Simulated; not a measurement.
Reaction (ligand exchange at a B–C bond): `OC(F)B(F)F` + silanol → `FB(F)O[SiH3]` + `OCF`

Calculated with an electronic-structure code (gas phase, PBE0-D4/def2-TZVP geometries, no zero-point term in ΔE). CBS: MP2 limit from def2 TZ/QZ plus the TZ coupled-cluster correction, frozen cores. DFT in def2-TZVPP. Each species was taken in one conformer, which may not be the lowest.

```
       species  B97M-V energy (Eh)
  `OC(F)B(F)F`          -439.10123
     `O[SiH3]`          -367.09867
`FB(F)O[SiH3]`          -591.25613
         `OCF`          -215.00317
```

Work out ΔE.

ΔE = (-591.25613) + (-215.00317) − (-439.10123) − (-367.09867) = -0.05940 Eh = -1.62 eV. CCSD(T)/CBS gives -1.59 eV.

Largest T1 diagnostic among the species: 0.013.

Leaving LDA and LC-ωPBE aside and taking each functional with its dispersion term where it has one, the values, not all of them listed here, spread over 0.24 eV, from BHLYP-D4 to revPBE-D4. In def2-TZVPP, CCSD(T) changes the Hartree–Fock value by +0.19 eV (the triples alone add +0.03 eV) and MP2 changes it by +0.17 eV.

Wall-clock times of runs on species here (6 to 8 atoms): revPBE-D4/def2-TZVPP single point (4 runs), 0.7 to 1.4 s each; PBE0-D4/def2-TZVP vibrational analysis (4 runs), 22 to 83 s each. They ran on 2 to 4 threads of Arm Neoverse V1 (where recorded). Some hosts were shared, and the program was a development build.
